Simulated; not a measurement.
Reactions of BF$_{2}$H$_{3}$OSi, SMILES `B[Si](O)(F)F`.

Computed with an electronic-structure code on PBE0-D4/def2-TZVP structures; ΔE is electronic, products minus reactants. CCSD(T)/CBS adds triple-zeta CCSD(T) − MP2 to the extrapolated MP2 energy (def2 sets, frozen cores). This one scheme is used for every species. Double bonds are as drawn, so ΔE can hold a change between cis and trans. Each species was taken in one conformer, which may not be the lowest. Close contacts that the SMILES don't draw, and that count in the energies: F···B 1.81 Å in `B/C=C(/B)CF`.

Order these by ΔE at CCSD(T)/CBS, lowest first. (An estimate is asked.)
A. `B[Si](O)(F)F` + `B/C=C/CF` → `B/C=C(/B)CF` + `O[SiH](F)F`
B. `B[Si](O)(F)F` + CH₃OH → `B[Si](O)(F)OC` + H–F
C. `B[Si](O)(F)F` + H₂ → `O[SiH](F)F` + BH₃
D. `B[Si](O)(F)F` + `[SiH3]S` → `BS[SiH3]` + `O[SiH](F)F`

D (-123.1 kJ/mol), A (-58.2 kJ/mol), C (-42.7 kJ/mol), B (+39.1 kJ/mol).

Largest T1 diagnostic: 0.014, for `BS[SiH3]`.

Wall-clock times of runs on species here: PBE0-D4/def2-TZVP vibrational analysis (8 runs), 0.15 s to 1.7 min each. They ran on 2 threads of Arm Neoverse V1 or Arm Neoverse V2 (where recorded). Some shared hosts; development build.
